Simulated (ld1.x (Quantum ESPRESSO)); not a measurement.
**Pseudopotential generation for fermium (Fm): TM, PBE, scalar-relativistic.**

Fm, norm-conserving Troullier–Martins (Kleinman–Bylander form), made with ld1.x (Quantum ESPRESSO) 7.5 (PBE, scalar-relativistic). Core [Rn], reference 5f12 6d0 7s1 7p0 (charge +1). Waves: 7s (bound): rc 3.26 bohr; 6d (bound, empty): rc 3.35 bohr; 5f (bound): rc 0.90 bohr; 7p (bound, empty): rc 4.20 bohr. Local part: the p channel. Core correction: Bessel-smoothed model core, default radius (core density twice the valence density).

All-electron outer shells of the reference configuration (PBE, scalar-relativistic, ld1.x):

```csv
shell,level (eV),outermost node (bohr),outermost maximum (bohr)
6s,-66.94,0.66,1.14
6p,-31.75,0.76,1.39
5f,-11.80,0.37,0.82
7s,-9.57,1.50,3.03
6d,-6.22,0.91,2.24
7p,-5.14,1.96,4.29
```

Does the generator finish with these settings?

Yes, a potential is produced and its reference levels are reproduced.

Estimate the cutoffs (Ry, on a coarse ladder) from which the occupation-weighted sum of valence levels, in a spherical-Bessel basis at the reference potential, stays within 10 and 1 mRy of its value at 400 Ry.

260 Ry and over 300 Ry.

Does the potential have ghost states?

No extra level below or beside the all-electron valence levels (s, d, f, p tested).

Which valence shell sets the plane-wave cutoff?

5f: its level needs 230 Ry to come within 1 mRy, against 10 Ry for 7s.

Its largest configuration-test error is -6459 meV (5f10 6d0 7s0 7p0), which is poor. 2 of 7 tests not solved or not reliable.

Cost: the run behind this took 5.9 s of wall time on one thread (processor not recorded).
